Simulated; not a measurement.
Species: Te+. Configuration: [Kr] 4d10 5s2 5p1 4f2 (not the ground configuration). Method: Dirac Kohn-Sham, PBEsol, spin-unpolarised, spherical densities, finite nucleus; open shells fill j = l - 1/2 first; Fermi nuclear charge, rms radius 4.7423 fm; computed with a radial shooting solver on a logarithmic mesh with Libxc functionals.

Normalised radial functions P(r) = r R(r) (large component), r in bohr:

r          4f5/2
0.001316  0.0000
0.001812  0.0000
0.002476  0.0000
0.003409  0.0000
0.004658  0.0000
0.006414  0.0000
0.008763  0.0000
0.01207   0.0000
0.01649   0.0000
0.0227    0.0000
0.03102   0.0001
0.04271   0.0002
0.05835   0.0005
0.07972   0.0014
0.1098    0.0036
0.15      0.0084
0.2065    0.0185
0.2822    0.0356
0.3886    0.0617
0.5309    0.0933
0.7311    0.1267
0.9988    0.1574
1.375     0.1928
1.879     0.2403
2.588     0.3013
3.535     0.3588
4.83      0.3990
6.651     0.3678
9.086     0.2360
12.51     0.0882
17.09     0.0178

4f5/2: eigenvalue -3.082 eV, 0 radial nodes, <r> = 5.72 bohr, 90 % of the charge inside 9.06 bohr.

The run behind this took 0.15 s of wall time on one thread (processor not recorded).
